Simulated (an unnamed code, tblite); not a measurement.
Cost and result up the ladder for HfCp2(NCS)2 (C₁₂H₁₀HfN₂S₂) (27 atoms). Total charge 0; singlet. Geometry: PBE-D4/def2-SVP.

```xyz
27

Hf   -0.149    0.136    0.076
C     0.198   -1.740   -1.583
C    -0.613   -0.771   -2.241
C    -1.881   -0.737   -1.581
C    -1.850   -1.677   -0.517
C    -0.558   -2.287   -0.500
H     1.218   -2.026   -1.866
H    -0.321   -0.160   -3.105
H    -2.721   -0.080   -1.838
H    -2.662   -1.874    0.192
H    -0.220   -3.060    0.202
C     2.171   -0.649    0.692
C     1.674    0.021    1.844
C     1.518    1.403    1.521
C     1.941    1.591    0.174
C     2.332    0.325   -0.349
H     2.409   -1.717    0.620
H     1.429   -0.444    2.807
H     1.126    2.180    2.189
H     1.935    2.540   -0.375
H     2.717    0.137   -1.358
N    -0.846    1.941   -0.711
C    -1.206    2.973   -1.235
S    -1.677    4.331   -1.923
N    -1.304    0.026    1.814
C    -1.922   -0.104    2.847
S    -2.736   -0.278    4.206
```

The unnamed code on 2 threads of AMD EPYC 7R13 on a shared host and a share (18 GiB) of an NVIDIA H100 80GB HBM3; xTB runs through tblite. Times are rough, summed over both states, and most runs start from the orbitals of an earlier one. PBE0-D4/def2-TZVP serves as the yardstick here, not as an exact answer. The other state is a doublet.

In the def2 sets Hf takes a core potential; there is no spin–orbit coupling. The xTB rows come from tblite. LC-ωPBE has ω = 0.4 bohr⁻¹. Single mean-field runs in def2-TZVP are fitted with def2-universal-jkfit. HOMO above LUMO, or a gap near zero within one spin, warns that the state may not be the lowest or that an electron is smeared out.

Raw xTB energies of ions are shifted by several eV.

```json
{"level": "GFN1-xTB", "functions": "103", "wall time": "–", "vertical IE (eV)": "12.90", "difference from PBE0-D4/def2-TZVP (eV)": "4.87", "remarks": "–"}
{"level": "GFN2-xTB", "functions": "93", "wall time": "–", "vertical IE (eV)": "12.29", "difference from PBE0-D4/def2-TZVP (eV)": "4.26", "remarks": "–"}
{"level": "PBE-D4/def2-TZVP (with forces)", "functions": "608", "wall time": "11 s", "vertical IE (eV)": "7.60", "difference from PBE0-D4/def2-TZVP (eV)": "-0.43", "remarks": "gap within one spin near zero (+1 doublet)"}
{"level": "LC-ωPBE/def2-TZVP", "functions": "608", "wall time": "15 s", "vertical IE (eV)": "8.67", "difference from PBE0-D4/def2-TZVP (eV)": "0.64", "remarks": "–"}
{"level": "PBE0-D4/def2-TZVP (with forces)", "functions": "608", "wall time": "16 s", "vertical IE (eV)": "8.03", "difference from PBE0-D4/def2-TZVP (eV)": "0.00", "remarks": "–"}
```
